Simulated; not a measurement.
CH₄F₂O₂Ti, SMILES `C[O][Ti]([OH])([F])[F]`, relaxed with RKS PBE0-D4/def2-TZVP in the Gaussian-basis code of the program from a GFN2-xTB geometry. The force threshold is 0.005 eV/Å; the program also tests the step.

Charge 0, multiplicity 1.

Start:

```xyz
10

C    -0.834    0.957   -1.081
O    -0.507   -0.330   -0.617
Ti    0.553   -0.422    0.730
O     0.846   -2.042    1.071
F     1.959    0.481    0.299
F    -0.211    0.451    2.006
H     0.064    1.449   -1.492
H    -1.587    0.868   -1.874
H    -1.248    1.566   -0.258
H     0.966   -2.979    1.216
```

Question: How much energy does the relaxation release, and in how many steps? (Estimate.)

Answer: the program gave: 41.97 kJ/mol, in 18 steps, 2 of them rejected.

Question: Which bonds change most? (An estimate is asked.)

Answer: Computed: Ti3–O4 from 1.681 to 1.784 Å; Ti3–F5 from 1.725 to 1.766 Å; Ti3–F6 from 1.725 to 1.766 Å; O2–Ti3 from 1.717 to 1.744 Å.

Question: Give the relaxed structure. (Best estimate.)

Answer: the program gave:
```xyz
10

C    -0.962    0.937   -1.234
O    -0.210    0.272   -0.269
Ti    0.807   -0.300    1.027
O     0.813   -2.084    1.063
F     2.452    0.292    0.779
F     0.194    0.320    2.563
H    -0.306    1.535   -1.873
H    -1.495    0.210   -1.853
H    -1.690    1.596   -0.753
H     0.399   -2.778    0.550
```

Wall time of a run on this molecule (10 atoms): PBE0-D4/def2-TZVP relaxation, 40 s. It ran on one NVIDIA H100 GPU, with 2 threads of AMD EPYC 7R13. The host and GPU were shared, and the program was a development build.
